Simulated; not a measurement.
Calculated with an electronic-structure code (gas phase, PBE0-D4/def2-TZVP geometries, no zero-point term in ΔE). CCSD(T)/CBS is the MP2 limit (def2-TZVPP, def2-QZVPP) plus CCSD(T) − MP2 in def2-TZVPP, frozen cores. Functionals use def2-TZVPP. B3LYP here is the variant with VWN-RPA as its local correlation; programs differ in this. Scalar relativity is left out up to krypton. Each species was taken in one conformer, which may not be the lowest.

`[NH2][Zn][CH2]C=O` + `CCO[SiH3]` → `[NH2][Zn][O][SiH3]` + `CCCC=O`  (formal exchange of groups at a Zn–C bond)

`[NH2][Zn][CH2]C=O`:

```xyz
10

N    -0.675    1.241    2.229
Zn   -0.346    0.566    0.577
C    -0.015    0.003   -1.264
C     0.773   -1.240   -1.239
O     1.978   -1.306   -1.247
H    -1.516    0.962    2.712
H     0.082    1.274    2.896
H    -0.988   -0.142   -1.739
H     0.539    0.816   -1.741
H     0.168   -2.174   -1.184
```

`CCO[SiH3]`:

Cartesian coordinates in Å:
```
C 1.817 0.609 0.180
C 0.622 -0.304 0.082
O -0.550 0.474 -0.082
Si -2.040 -0.201 -0.222
H 1.715 1.284 1.032
H 2.732 0.025 0.307
H 1.913 1.212 -0.725
H 0.537 -0.918 0.989
H 0.735 -0.990 -0.768
H -2.376 -1.005 0.987
H -2.107 -1.105 -1.405
H -2.999 0.917 -0.376
```

`[NH2][Zn][O][SiH3]`:

```xyz
9

N     0.613   -1.104   -2.598
Zn    0.180   -0.669   -0.898
O    -0.275   -0.445    0.790
Si   -0.476    0.685    1.934
H     0.018   -0.708   -3.313
H     1.572   -0.922   -2.862
H     0.712    1.583    2.042
H    -1.660    1.550    1.651
H    -0.684    0.029    3.253
```

`CCCC=O`:

```xyz
13

C    -0.085   -0.139   -1.566
C     0.830   -0.036   -0.356
C     0.139    0.550    0.862
C    -0.852   -0.357    1.529
O    -1.050   -1.502    1.230
H     0.447   -0.550   -2.426
H    -0.469    0.844   -1.853
H    -0.937   -0.789   -1.359
H     1.697    0.585   -0.600
H     1.213   -1.027   -0.100
H    -0.382    1.487    0.624
H     0.861    0.826    1.644
H    -1.411    0.108    2.371
```

Task: Is it downhill or uphill in electronic energy at CCSD(T)/CBS, and by how much? (Estimate.)

Result: the program gave: Downhill: ΔE = -105.2 kJ/mol.

Task: What do these levels give: PBE-D4, PBE0-D4, ωB97X-V, B2PLYP, PBE, r2SCAN, PBE0, B3LYP, HF/def2-QZVPP, MP2/def2-QZVPP, HF/CBS(def2), MP2/CBS(def2)? (An estimate is asked.)

Result: The calculation gave: PBE-D4 -82.9, PBE0-D4 -90.1, ωB97X-V -98.4, B2PLYP -96.8, PBE -81.9, r2SCAN -92.3, PBE0 -89.2, B3LYP -89.1, HF/def2-QZVPP -110.9, MP2/def2-QZVPP -107.3, HF/CBS(def2) -111.4, MP2/CBS(def2) -107.3 kJ/mol.

Largest T1 diagnostic among the species: 0.016.

In def2-TZVPP, CCSD(T) changes the Hartree–Fock value by +5.1 kJ/mol (the triples alone add +2.6 kJ/mol) and MP2 by +3.1 kJ/mol. From PBE to PBE0 (25 % exact exchange), in def2-TZVPP and without D4, ΔE moves by −7.4 kJ/mol.

Wall times of runs on species here (9 to 13 atoms): PBE-D4/def2-TZVPP single point (4 runs), 2 to 2.7 s each; PBE0-D4/def2-TZVPP single point (4 runs), 2.1 to 3.2 s each; wB97X-V/def2-TZVPP single point (4 runs), 5.5 to 8 s each; PBE0-D4/def2-TZVP relaxation (4 runs), 17 s to 2.1 min each; CCSD(T)/def2-TZVPP single point (2 runs), 97 s to 1.8 min each; PBE0-D4/def2-TZVP vibrational analysis (2 runs), 1.9 to 2 min each. They ran on 4 threads of various AMD EPYC, Arm Neoverse and Intel Xeon processors. The hosts were shared, and the program was a development build.
